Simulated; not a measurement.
Values are calculated unless marked as measured or tabulated.
Correlation energies from several functionals, in hartree. Species: Mn2+ [Ar] 3d5; Ag [Kr] 4d10 5s1; Ac3+ [Rn]; Cl2+ [Ne] 3s2 3p3; Al+ [Ne] 3s2. Level of theory: non-relativistic Kohn-Sham, PBE, spin-polarised, spherical densities, point nucleus (a radial shooting solver on a logarithmic mesh with Libxc functionals). Every spin shell is full or empty, so the densities are truly spherical. Functionals are evaluated on that one density, not self-consistently.

functional      Mn2+       Ag     Ac3+      Cl2+       Al+
PW92         -1.9760  -4.4414  -9.1867   -1.1953  -0.93079
VWN5         -1.9860  -4.4611  -9.2230   -1.2015  -0.93519
Chachiyo     -1.9377  -4.3811  -9.0911   -1.1713  -0.91346
PBEsol       -1.1573  -2.8002  -6.0658  -0.65103  -0.50049
LYP          -1.0332  -2.3649  -4.7394  -0.60591  -0.48156
P86          -1.1363  -2.8016  -6.0976  -0.63123  -0.48060
PW91         -1.0982  -2.6706  -5.8217  -0.61245  -0.46600
OP (B88)    -0.99745  -2.2945  -4.6595  -0.57970  -0.46347
TPSS         -1.0087  -2.4736  -5.4239  -0.56011  -0.42738
SCAN         -1.0016  -2.4758  -5.4476  -0.55292  -0.42611
B95          -1.1914  -2.9952  -6.7839  -0.65499  -0.49518
Tao-Mo      -0.94786  -2.3864  -5.3099  -0.50802  -0.38282

Cost: 5 timed runs behind this took 0.19 to 0.44 s of wall time each (median 0.23 s), on one thread (processor not recorded).
